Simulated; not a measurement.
Values are calculated unless marked as measured or tabulated.
Excited configurations of Hs IV: one electron is placed in a higher orbital outside [Rn] 5f14 6d4. The ground configuration is [Rn] 5f14 6d4 7s1. Code: a radial shooting solver on a logarithmic mesh with Libxc functionals. Model: non-relativistic Kohn-Sham, PBE, spin-unpolarised, spherical densities, point nucleus; relativity is left out, which matters for an element this heavy. Excitation = E - E(ground); binding = E(ion) - E, where the ion is the core of charge +4; n* = 4/sqrt(2 binding) in atomic units, and the quantum defect is n - n*.

\begin{tabular}{lrrrrrr}
outer orbital & excitation (eV) & binding (eV) & n* & quantum defect & eigenvalue (eV) & <r> (bohr) \\ \hline
6f & 15.034 & 15.459 & 3.753 & 2.247 & -12.503 & 3.668 \\
7p & 5.599 & 24.894 & 2.957 & 4.043 & -21.608 & 3.247 \\
7d & 13.526 & 16.967 & 3.582 & 3.418 & -14.672 & 4.300 \\
7f & 20.479 & 10.014 & 4.662 & 2.338 & -8.673 & 6.824 \\
\end{tabular}

The Delta-SCF ionisation energy is 30.493 eV (NIST Atomic Spectra Database: 37.7 eV, semi-empirical). Self-interaction in the functional shifts the binding energies and quantum defects, so they are the method's values and not measured ones. Relativity is left out here, which matters for elements this heavy. Spin polarisation and multiplet splitting are left out, so open shells lie too high by an amount that depends on their filling.

Beside tabulated values, note that spin-unpolarised runs miss the spin-polarisation part of the exchange energy of open shells.

Timing: 6 timed runs behind this took 0.19 to 0.26 s of wall time each (median 0.21 s), on one thread (processor not recorded).
